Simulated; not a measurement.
Gas-phase electronic energies from the program, PBE0-D4/def2-TZVP geometries. CBS: MP2 limit from def2 TZ/QZ plus the TZ coupled-cluster correction, frozen cores. DFT in def2-TZVPP. B3LYP here is the variant with VWN-RPA as its local correlation; programs differ in this. For Ge outer-core shells are correlated without core-valence functions, which leaves a few kJ/mol of doubt a bond. Scalar relativity is left out up to krypton. Each species was taken in one conformer, which may not be the lowest.

Consider the substitution at a C–B bond: `CCB(S)O[SiH3]` + `Cl[SiH2][NH][GeH3]` → `CC[N]([GeH3])[SiH2]Cl` + `[SiH3]OBS`.

`CCB(S)O[SiH3]`:

Z-matrix (Å, degrees):
```
C
C 1 1.523
H 1 1.092 2 111.6
H 1 1.092 2 111.3 3 120.4
H 1 1.092 2 111.2 3 -120.4
B 2 1.572 1 115.0 3 -179.9
H 2 1.098 1 110.3 3 -57.4
H 2 1.098 1 110.4 3 57.4
O 6 1.356 2 120.2 1 0.7
S 6 1.829 2 121.5 1 -179.4
Si 9 1.648 6 139.2 2 179.5
H 10 1.342 6 95.8 2 -0.1
H 11 1.485 9 111.0 6 3.0
H 11 1.482 9 108.0 6 -117.7
H 11 1.482 9 107.8 6 123.5
```

`Cl[SiH2][NH][GeH3]`:

```xyz
10

Cl    1.485    2.392   -0.523
Si    0.524    1.179    0.853
N    -0.670    0.178    0.173
Ge   -0.376   -1.382   -0.773
H     1.581    0.328    1.441
H    -0.092    2.096    1.838
H    -1.576    0.597    0.019
H     1.025   -1.857   -0.372
H    -0.451   -1.127   -2.289
H    -1.451   -2.404   -0.369
```

`CC[N]([GeH3])[SiH2]Cl`:

Cartesian coordinates in Å:
```
C 1.243 0.661 1.355
C -0.209 0.735 0.917
N -0.517 -0.062 -0.272
Ge 0.084 0.595 -1.895
Si -1.160 -1.624 -0.089
Cl 0.237 -3.058 0.453
H 1.403 1.267 2.250
H 1.913 1.035 0.576
H 1.530 -0.368 1.577
H -0.853 0.396 1.737
H -0.486 1.779 0.728
H -0.603 -0.221 -2.996
H 1.613 0.483 -2.030
H -0.322 2.079 -1.941
H -1.722 -2.071 -1.382
H -2.152 -1.624 1.011
```

`[SiH3]OBS`:

Z-matrix (Å, degrees):
```
Si
O 1 1.646
H 1 1.481 2 108.1
H 1 1.488 2 111.3 3 120.2
H 1 1.481 2 107.9 3 -119.6
B 2 1.348 1 142.0 3 -116.4
S 6 1.807 2 125.7 1 -0.2
H 6 1.196 2 119.3 1 179.8
H 7 1.345 6 98.4 2 -0.1
```

```csv
level,ΔE (eV)
PBE-D4,0.72
B3LYP-D4,0.71
B2PLYP,0.76
PBE,0.76
B3LYP,0.78
SCS-MP2/def2-TZVPP,0.72
MP2/CBS(def2),0.75
CCSD/CBS(def2),0.76
```

(1) What does CCSD(T)/CBS give? (Best estimate.)

Largest T1 diagnostic among the species: 0.013.

Answers

(1) The calculation gave: +0.74 eV. The listed levels differ from it by -0.02, -0.03, 0.02, 0.02, 0.04, -0.02, 0.01, 0.02 eV.

In def2-TZVPP, CCSD(T) changes the Hartree–Fock value by −0.10 eV (the triples alone add −0.03 eV) and MP2 changes it by −0.09 eV. From PBE to PBE0 (25 % exact exchange), in def2-TZVPP and without D4, ΔE moves by +0.04 eV. The D4 term adds −0.08 eV with B3LYP and −0.04 eV with PBE0; it sums over pairs of atoms, weighted by their polarisabilities, and B3LYP, whose exchange is more repulsive, gets the larger term.

CCSD(T)/CBS has its own doubt, a few kJ/mol and more with outer-core shells, so smaller differences from it don't rank the levels.

Wall times of runs on species here (9 to 16 atoms): PBE-D4/def2-TZVPP single point (4 runs), 1.8 to 3.6 s each on 2 to 4 threads, plus one NVIDIA H100 GPU for 2 of the runs; PBE0-D4/def2-TZVPP single point (4 runs), 1.9 to 3.9 s each on 2 to 4 threads, plus one NVIDIA H100 GPU for 2 of the runs; B3LYP-D4/def2-TZVPP single point (4 runs), 2.1 to 6.5 s each on 2 to 4 threads, plus one NVIDIA H100 GPU for 2 of the runs; CCSD(T)/def2-TZVPP single point (4 runs), 6 s to 2.8 min each on 2 to 4 threads, plus one NVIDIA H100 GPU for 2 of the runs; PBE0-D4/def2-TZVP relaxation (4 runs), 23 to 38 s each on 2 to 4 threads, plus one NVIDIA H100 GPU for 2 of the runs; PBE0-D4/def2-TZVP vibrational analysis (3 runs), 1.8 to 2.3 min each on 2 to 4 threads, plus one NVIDIA H100 GPU for one of the runs. They ran on AMD EPYC 7R13 or Arm Neoverse V1 (where recorded). Some hosts and some GPUs were shared, and the program was a development build.
